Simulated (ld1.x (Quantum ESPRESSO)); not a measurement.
**Building the RRKJ potential for lutetium (LDA (PZ), fully relativistic).**

ld1.x (Quantum ESPRESSO) 7.5 input, shortened:

```
&input
   title='Lu', zed=71., rel=2, dft='PZ', iswitch=3,
   config='[Xe] 4f14 5d2 6s1 6p0', rel_dist='average'
 /
 &inputp
   pseudotype=2, tm=.false., lloc=1,
   nlcc=.true., new_core_ps=.true.
 /
4
6S  1  0   1.00   0.00  2.80  2.80  0.0
5D  3  2   2.00   0.00  3.20  3.20  0.0
4F  4  3  14.00   0.00  0.65  0.65  0.0
6P  2  1   0.00   0.00  3.40  3.40  0.0
 &test
   configts(1)='4f14 5d2 6s1 6p0'
 /
```

Open shells are filled in proportion to 2j + 1 (rel_dist='average').

Problem. Does the generator finish with these settings?

Solution. No. ld1.x (Quantum ESPRESSO) 7.5 stopped with "compute_chi: n is too large": the Bessel-function wave could not be built (negative determinant in compute_phi), and the routine for χ then failed on it.

Run time: the calculation behind this lasted 0.35 s of wall time on one thread (processor not recorded).
